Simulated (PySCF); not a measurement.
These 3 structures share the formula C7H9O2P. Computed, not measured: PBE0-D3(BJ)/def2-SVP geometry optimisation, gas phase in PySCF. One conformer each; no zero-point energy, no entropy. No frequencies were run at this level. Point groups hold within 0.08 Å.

Question: Rank from lowest to highest electronic energy at this level (kcal/mol).
A. `[CH2:1]=[CH:2][C:3]1=[C:4]([CH3:5])[P@:6]1(=[O:7])[C:8]([CH3:9])=[O:10]` with C1–C2–C3–C4 -178°, C4–P6–C8–C9 161°
B. `[CH3:1][C@@H:2]1[CH2:3][P@@:4]1(=[O:5])[c:6]1[cH:7][cH:8][o:9][cH:10]1` with C3–P4–C6–C7 24°
C. `[CH3:1][P@:2](=[O:3])([OH:4])[c:5]1[cH:6][cH:7][cH:8][cH:9][cH:10]1` with C1–P2–O4–H 169°, C1–P2–C5–C6 -113°

Answer: C (0.0), B (64.0), A (87.8).

As drawn, the lowest has an aromatic ring and an O–H bond, which the highest lacks; the highest has a three-membered ring, a C=O bond and a C=C bond outside aromatic rings, which the lowest lacks.

| SMILES | E (Eh) | E rel (kcal/mol) | dipole (D) | point group | A, B, C (MHz) |
| --- | --- | --- | --- | --- | --- |
| C[P@](=O)(O)c1ccccc1 | -763.01295 | 0.0 | 3.28 | C1 | 2376, 785.4, 691.0 |
| C[C@@H]1C[P@@]1(=O)c1ccoc1 | -762.91091 | 64.0 | 4.03 | C1 | 2654, 730.2, 637.1 |
| C=CC1=C(C)[P@]1(=O)C(C)=O | -762.87310 | 87.8 | 2.26 | C1 | 1375, 868.9, 771.7 |

Q: How do the relative energies change in single points at PBE0/pcSseg-1 (no added dispersion term) on the same geometries?

A: 
| SMILES | PBE0-D3(BJ)/def2-SVP (kcal/mol) | PBE0/pcSseg-1 (kcal/mol) | shift |
| --- | --- | --- | --- |
| C[P@](=O)(O)c1ccccc1 | 0.0 | 0.0 | 0.0 |
| C[C@@H]1C[P@@]1(=O)c1ccoc1 | 64.0 | 64.8 | +0.8 |
| C=CC1=C(C)[P@]1(=O)C(C)=O | 87.8 | 85.1 | -2.7 |

Each column counts from its own lowest isomer. The order is unchanged; the largest shift is 2.7 kcal/mol.

Wall time of the runs with 19 atoms in the input: PBE0/pcSseg-1 NMR shielding (3 runs), 49 to 81 s each; PBE0-D3(BJ)/def2-SVP geometry optimisation (3 runs), 3.6 to 4.5 min each. They ran on one thread of various Arm Neoverse processors. This isn't a like-for-like benchmark. The hosts were shared with other jobs, which can slow a run.
